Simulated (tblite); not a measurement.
Compound: C₉H₁₄P (charge +1).
Atom-mapped SMILES: `[CH:1]1=[CH:2][CH2:3][PH+:4]([C:5]2=[CH:6][CH2:7][CH2:8][CH2:9]2)[CH2:10]1` (hydrogens: H11 on C1; H12 on C2; H13, H14 on C3; H15 on P4; H16 on C6; H17, H18 on C7; H19, H20 on C8; H21, H22 on C9; H23, H24 on C10)
Bond orders are those of one Lewis drawing.

Computed with GFN2-xTB (tblite), gas phase: L-BFGS steps from a force-field or distance-geometry start until the largest atomic force falls under 0.01 eV/Å.

Step 19: E = -774.9900 eV
```
atom  x, y, z in Å  |  force x, y, z in eV/Å
C1      2.6988   -0.8458   -0.3092    0.027   0.004  -0.010
C2      2.6826   -0.5852    0.9848    0.033  -0.008  -0.013
C3      1.8935    0.6114    1.4498   -0.009  -0.004   0.029
P4      0.9607    1.0917   -0.0468   -0.031  -0.044  -0.028
C5     -0.7335    0.5625    0.0273   -0.029  -0.022  -0.011
C6     -1.8496    1.2639   -0.1897   -0.008  -0.027  -0.001
C7     -3.0596    0.4092   -0.0282    0.006  -0.043  -0.007
C8     -2.5061   -1.0265   -0.0001    0.049  -0.020   0.010
C9     -1.0272   -0.8773    0.3874    0.041   0.001   0.022
C10     1.9257    0.0724   -1.2205   -0.024   0.004  -0.018
H11     3.2416   -1.6655   -0.7450    0.026  -0.029  -0.035
H12     3.2111   -1.1705    1.7162    0.016  -0.002   0.041
H13     1.2196    0.3562    2.2699   -0.032   0.030   0.054
H14     2.5552    1.4084    1.7992    0.005   0.035  -0.026
H15     1.0572    2.4395   -0.3257   -0.020  -0.018   0.012
H16    -1.9209    2.3103   -0.4342    0.048  -0.003   0.011
H17    -3.7791    0.5574   -0.8325   -0.009   0.052   0.027
H18    -3.5572    0.6637    0.9125   -0.009   0.027  -0.048
H19    -3.0429   -1.6644    0.6973   -0.015   0.022  -0.019
H20    -2.5806   -1.4711   -0.9924   -0.027   0.020   0.005
H21    -0.8846   -1.0303    1.4598    0.003  -0.005   0.018
H22    -0.3807   -1.5844   -0.1343   -0.019  -0.010  -0.003
H23     1.2664   -0.4830   -1.8930   -0.004   0.025  -0.040
H24     2.5980    0.6772   -1.8367   -0.016   0.015   0.028
```

Step 20: E = -774.9912 eV
```
atom  x, y, z in Å  |  force x, y, z in eV/Å
C1      2.7013   -0.8463   -0.3086    0.011  -0.002  -0.031
C2      2.6847   -0.5849    0.9850    0.038  -0.039  -0.010
C3      1.8946    0.6097    1.4503   -0.026   0.019   0.008
P4      0.9588    1.0872   -0.0452   -0.019  -0.012  -0.056
C5     -0.7363    0.5619    0.0261   -0.004  -0.022   0.002
C6     -1.8521    1.2638   -0.1903    0.015  -0.010   0.005
C7     -3.0613    0.4091   -0.0284    0.009  -0.026  -0.009
C8     -2.5072   -1.0251   -0.0002    0.035  -0.052   0.009
C9     -1.0289   -0.8769    0.3873    0.039  -0.013   0.026
C10     1.9267    0.0707   -1.2196   -0.025   0.032  -0.017
H11     3.2438   -1.6653   -0.7465    0.030  -0.027  -0.022
H12     3.2135   -1.1692    1.7165    0.026  -0.010   0.048
H13     1.2228    0.3583    2.2730   -0.025   0.022   0.062
H14     2.5568    1.4095    1.7915    0.008   0.042  -0.008
H15     1.0575    2.4350   -0.3244   -0.022  -0.020   0.014
H16    -1.9209    2.3106   -0.4337    0.039  -0.003   0.008
H17    -3.7800    0.5583   -0.8321   -0.028   0.048   0.004
H18    -3.5596    0.6631    0.9112   -0.015   0.035  -0.026
H19    -3.0434   -1.6634    0.6961   -0.031   0.010   0.006
H20    -2.5829   -1.4708   -0.9912   -0.020   0.017  -0.020
H21    -0.8856   -1.0299    1.4597   -0.001   0.001   0.022
H22    -0.3830   -1.5850   -0.1333   -0.014  -0.011  -0.013
H23     1.2696   -0.4819   -1.8968    0.007   0.021  -0.030
H24     2.5995    0.6812   -1.8305   -0.025   0.002   0.026
```

Step 21: E = -774.9923 eV
```
atom  x, y, z in Å  |  force x, y, z in eV/Å
C1      2.7039   -0.8470   -0.3087   -0.004  -0.009  -0.036
C2      2.6871   -0.5851    0.9851    0.028  -0.049  -0.001
C3      1.8951    0.6083    1.4509   -0.029   0.028  -0.013
P4      0.9565    1.0825   -0.0444    0.000   0.016  -0.051
C5     -0.7389    0.5608    0.0250    0.023  -0.021   0.013
C6     -1.8542    1.2635   -0.1908    0.033   0.003   0.009
C7     -3.0626    0.4087   -0.0288    0.008   0.001  -0.010
C8     -2.5075   -1.0245    0.0000    0.002  -0.060   0.004
C9     -1.0299   -0.8768    0.3877    0.020  -0.029   0.022
C10     1.9269    0.0694   -1.2191   -0.015   0.038  -0.010
H11     3.2465   -1.6655   -0.7483    0.026  -0.013  -0.008
H12     3.2164   -1.1681    1.7177    0.027  -0.009   0.039
H13     1.2253    0.3608    2.2771   -0.004   0.019   0.049
H14     2.5582    1.4113    1.7836   -0.001   0.033   0.005
H15     1.0571    2.4303   -0.3230   -0.025  -0.016   0.011
H16    -1.9195    2.3108   -0.4330    0.026  -0.007   0.006
H17    -3.7812    0.5601   -0.8317   -0.036   0.034  -0.014
H18    -3.5620    0.6632    0.9095   -0.017   0.037  -0.004
H19    -3.0444   -1.6622    0.6952   -0.042  -0.006   0.029
H20    -2.5855   -1.4700   -0.9904   -0.008   0.009  -0.038
H21    -0.8865   -1.0297    1.4600   -0.002   0.004   0.024
H22    -0.3855   -1.5860   -0.1325   -0.001  -0.014  -0.019
H23     1.2726   -0.4805   -1.9011    0.015   0.014  -0.023
H24     2.6004    0.6853   -1.8238   -0.026  -0.002   0.015
```

Step 22: E = -774.9931 eV
```
atom  x, y, z in Å  |  force x, y, z in eV/Å
C1      2.7057   -0.8476   -0.3092   -0.012  -0.013  -0.020
C2      2.6892   -0.5860    0.9850    0.006  -0.035   0.007
C3      1.8948    0.6075    1.4512   -0.014   0.019  -0.022
P4      0.9546    1.0791   -0.0446    0.015   0.026  -0.020
C5     -0.7405    0.5595    0.0243    0.034  -0.021   0.019
C6     -1.8550    1.2631   -0.1910    0.036   0.004   0.010
C7     -3.0634    0.4083   -0.0292    0.003   0.021  -0.009
C8     -2.5076   -1.0249    0.0002   -0.030  -0.041  -0.001
C9     -1.0302   -0.8773    0.3884   -0.006  -0.038   0.012
C10     1.9265    0.0690   -1.2188    0.002   0.021  -0.002
H11     3.2491   -1.6657   -0.7500    0.017   0.004   0.002
H12     3.2191   -1.1673    1.7194    0.020  -0.002   0.017
H13     1.2270    0.3632    2.2811    0.020   0.020   0.020
H14     2.5590    1.4133    1.7773   -0.015   0.016   0.009
H15     1.0561    2.4264   -0.3216   -0.025  -0.002   0.005
H16    -1.9175    2.3109   -0.4324    0.017  -0.012   0.004
H17    -3.7824    0.5622   -0.8317   -0.027   0.019  -0.018
H18    -3.5640    0.6640    0.9080   -0.012   0.032   0.005
H19    -3.0459   -1.6614    0.6949   -0.042  -0.016   0.036
H20    -2.5874   -1.4692   -0.9905    0.004   0.001  -0.038
H21    -0.8870   -1.0294    1.4608   -0.001   0.002   0.022
H22    -0.3874   -1.5873   -0.1322    0.010  -0.017  -0.018
H23     1.2750   -0.4792   -1.9049    0.018   0.009  -0.018
H24     2.6004    0.6887   -1.8183   -0.016   0.004  -0.003
```

**Question.** Estimate the geometry and energy of step 23. (The exact step hangs on the optimiser's Hessian estimate; all steps are aligned on step 22, rigid shifts and turns removed.)

**Answer.** E = -774.9937 eV, largest force 0.047 eV/Å
```
atom  x, y, z in Å  |  force x, y, z in eV/Å
C1      2.7065   -0.8482   -0.3098   -0.013  -0.013   0.002
C2      2.6905   -0.5871    0.9850   -0.013  -0.011   0.009
C3      1.8943    0.6073    1.4510    0.006   0.003  -0.019
P4      0.9537    1.0773   -0.0451    0.018   0.018   0.011
C5     -0.7407    0.5581    0.0242    0.026  -0.022   0.019
C6     -1.8547    1.2627   -0.1909    0.026  -0.005   0.009
C7     -3.0638    0.4084   -0.0297   -0.001   0.024  -0.006
C8     -2.5081   -1.0258    0.0003   -0.045  -0.012  -0.003
C9     -1.0305   -0.8784    0.3891   -0.025  -0.036   0.002
C10     1.9261    0.0690   -1.2186    0.015   0.000   0.002
H11     3.2511   -1.6658   -0.7511    0.008   0.015   0.006
H12     3.2212   -1.1668    1.7208    0.009   0.006  -0.004
H13     1.2282    0.3650    2.2840    0.035   0.021  -0.006
H14     2.5590    1.4148    1.7735   -0.023   0.001   0.009
H15     1.0549    2.4241   -0.3207   -0.024   0.015  -0.002
H16    -1.9155    2.3108   -0.4320    0.014  -0.014   0.003
H17    -3.7836    0.5640   -0.8319   -0.010   0.008  -0.011
H18    -3.5654    0.6651    0.9071   -0.002   0.026   0.002
H19    -3.0476   -1.6612    0.6955   -0.036  -0.016   0.026
H20    -2.5885   -1.4686   -0.9913    0.008  -0.004  -0.024
H21    -0.8873   -1.0293    1.4618   -0.001  -0.003   0.014
H22    -0.3884   -1.5885   -0.1324    0.013  -0.018  -0.010
H23     1.2768   -0.4781   -1.9076    0.017   0.006  -0.014
H24     2.6000    0.6909   -1.8149   -0.002   0.011  -0.017
```

The energy changes by -0.0006 eV. The first-order estimate −F·Δx gives -0.0008 eV and the mean of the old and new forces, exact on a quadratic surface, -0.0006 eV. The step makes an angle of 63° with the force vector and moves no atom by more than 0.004 Å.

What follows is the cost of the whole relaxation. Hardware: an Arm Neoverse V1 with one thread (shared host). Cost: 0.81 s wall.
